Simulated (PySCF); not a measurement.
Geometries of 3 isomers of C3H7BO2, from PBE0-D3(BJ)/def2-SVP geometry optimisation, gas phase (PySCF 2.14.0). One conformer each, no zero-point energy, no frequencies.

Question: Which isomer lies lowest at this level?
A.
```xyz
13
angstrom
B     -0.603    1.621    0.217
O      0.741    1.440    0.125
C      1.267    0.162   -0.167
C      0.332   -0.939    0.294
C     -1.058   -0.691   -0.261
O     -1.502    0.618    0.031
H     -1.018    2.722    0.480
H      2.250    0.082    0.323
H      1.441    0.088   -1.256
H      0.290   -0.947    1.397
H      0.706   -1.923   -0.026
H     -1.066   -0.836   -1.356
H     -1.788   -1.396    0.165
```
B.
```xyz
13
angstrom
C      2.261   -0.035   -0.143
C      1.128    0.580    0.203
C     -0.035   -0.055    0.900
B     -1.262   -0.160   -0.092
O     -1.883    0.999   -0.461
O     -1.629   -1.394   -0.543
H      2.434   -1.090    0.096
H      3.057    0.493   -0.675
H      1.002    1.638   -0.064
H     -0.340    0.571    1.757
H      0.233   -1.053    1.278
H     -2.596    0.900   -1.099
H     -2.361   -1.405   -1.166
```
C.
```xyz
13
angstrom
O      1.067    1.604   -0.185
B      1.172    0.246   -0.216
O      2.409   -0.292   -0.450
C     -0.113   -0.608    0.014
C     -1.438   -0.076   -0.494
C     -1.171   -0.088    0.967
H      1.919    2.026   -0.339
H      2.398   -1.252   -0.456
H     -0.011   -1.699   -0.013
H     -1.422    0.888   -1.010
H     -2.151   -0.798   -0.900
H     -0.972    0.868    1.459
H     -1.696   -0.818    1.587
```

Answer: C. That is `OB(O)C1CC1` (cyclopropylboronic acid), 4.3 kcal/mol below the next.

| SMILES | atoms numbered as above | E (Eh) | relative (kcal/mol) | relative (kJ/mol) | dipole (D) |
| --- | --- | --- | --- | --- | --- |
| OB(O)C1CC1 | [OH:1][B:2]([OH:3])[CH:4]1[CH2:5][CH2:6]1 | -293.37885 | 0.0 | 0.0 | 1.37 |
| C=CCB(O)O | [CH2:1]=[CH:2][CH2:3][B:4]([OH:5])[OH:6] | -293.37196 | 4.3 | 18.1 | 3.02 |
| B1OCCCO1 | [BH:1]1[O:2][CH2:3][CH2:4][CH2:5][O:6]1 | -293.37156 | 4.6 | 19.1 | 3.14 |

As drawn, the lowest has a three-membered ring and an O–H bond, which the highest lacks.

Run times: 3 timed runs behind this (PBE0-D3(BJ)/def2-SVP geometry optimisation; inputs of 13 atoms) needed 19 to 33 s of wall time each, on one thread of Arm Neoverse V2 or Intel Xeon Platinum 8488C (where recorded). Some hosts were shared with other jobs.
